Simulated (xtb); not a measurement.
C₄H₉NO, singlet, geometry from GFN2-xTB.

The xtb input:
```
$ xtb mol.xyz --gfn 2 --grad --json

# file mol.xyz
15

C     -1.67732196    -0.50074772    -0.65125544
N     -0.57422778    -0.00792134     0.14175086
C     -0.86869143     0.33280828     1.51208061
C      0.67424499    -0.00386145    -0.38905005
C      1.78455202     0.44966916     0.53412904
O      0.88585823    -0.33651426    -1.53961564
H     -2.44944444     0.26546260    -0.74932265
H     -1.29193779    -0.75297076    -1.63723256
H     -2.11223673    -1.39244003    -0.19336541
H     -0.34513720     1.23939610     1.81400081
H     -0.59346284    -0.47578459     2.19769932
H     -1.93881019     0.51078421     1.60496050
H      2.72960926     0.32720761     0.01256754
H      1.66052237     1.49927813     0.79283406
H      1.79692460    -0.14057928     1.44710246
```

Q: Estimate the HOMO-LUMO gap that GFN2-xTB in xtb returns for this input.

A: 5.09 eV

Q: What is the computed total energy (GFN2-xTB)?

A: -20.1543 Eh

Q: What is the computed partial charges in atom order (GFN2-xTB)?

A: C1 -0.05, N2 -0.10, C3 -0.05, C4 0.27, C5 -0.14, O6 -0.45, H7 0.04, H8 0.09, H9 0.04, H10 0.06, H11 0.05, H12 0.06, H13 0.07, H14 0.05, H15 0.05
